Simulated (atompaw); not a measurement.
# Building the PAW (atompaw) potential for silver (PBEsol, scalar-relativistic).

Ag (Z = 47), PAW, made with atompaw 4.2.0.5 (PBEsol, scalar-relativistic). Core [Ar] 3d10, reference 4s2 4p6 4d9 5s2 5p0. Waves: 4s (bound): rc 1.45 bohr; 5s (bound): rc 1.85 bohr; 4p (bound): rc 1.45 bohr; 5p (bound, empty): rc 1.70 bohr; 4d (bound): rc 1.85 bohr; 4d channel at -0.4 Ry: rc 1.85 bohr. Local part: troulliermartins scheme with l = 3 at 0 Ry, radius 1.50 bohr. Core correction: smooth core density matched at 1.30 bohr. Augmentation charge: besselshape compensation charge, radius 1.55 bohr; PAW radius 1.85 bohr; waves and projectors: custom rrkj gramschmidtortho.

All-electron outer shells of the reference configuration (PBEsol, scalar-relativistic, ld1.x):

```json
{"shell": "3p", "level (eV)": "-561.67", "outermost node (bohr)": "0.15", "outermost maximum (bohr)": "0.32"}
{"shell": "3d", "level (eV)": "-362.97", "outermost node (bohr)": "–", "outermost maximum (bohr)": "0.27"}
{"shell": "4s", "level (eV)": "-99.10", "outermost node (bohr)": "0.44", "outermost maximum (bohr)": "0.82"}
{"shell": "4p", "level (eV)": "-62.48", "outermost node (bohr)": "0.44", "outermost maximum (bohr)": "0.87"}
{"shell": "4d", "level (eV)": "-10.71", "outermost node (bohr)": "0.43", "outermost maximum (bohr)": "1.03"}
{"shell": "5s", "level (eV)": "-5.59", "outermost node (bohr)": "1.10", "outermost maximum (bohr)": "2.40"}
{"shell": "5p", "level (eV)": "-1.19", "outermost node (bohr)": "1.24", "outermost maximum (bohr)": "3.32"}
```

(1) Does the generator finish with these settings?

## Answers

(1) No. atompaw 4.2.0.5 stopped with "atompaw: The overlap operator has at least one negative eigenvalue!": the overlap operator built from these waves and projectors is not positive definite.

Run time: the atompaw run behind this lasted 6.1 s of wall time on one thread (processor not recorded).
